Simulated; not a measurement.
Problem. These are the eigenvalues of the occupied orbitals of an atom or ion with whole-number occupations (hartree). Method: scalar-relativistic Kohn-Sham, PBE, spin-unpolarised, spherical densities, point nucleus; computed with a radial shooting solver on a logarithmic mesh with Libxc functionals.

| orbital | eigenvalue |
|---|---|
| 1s | -3846.834 |
| 2s | -799.6120 |
| 2p | -694.0737 |
| 3s | -280.0913 |
| 3p | -250.0607 |
| 3d | -223.0914 |
| 4s | -137.5930 |
| 4p | -126.2271 |

Which element is it, and in what charge state? The configuration may be excited.

Solution. Z = 87, francium, charge +56: Fr56+ in [Ar] 3d10 4s2 4p1. The list shows which subshells hold electrons but not how many an open one holds; the 1s level, -3846.8 hartree, gives Z - s = 87.7 by -(Z - s)^2/2, which with screening and relativity narrows Z to a few neighbours, and the depths of the outer levels then fix element, charge and occupations together.

The run behind this needed 0.12 s of wall time on one thread (processor not recorded).
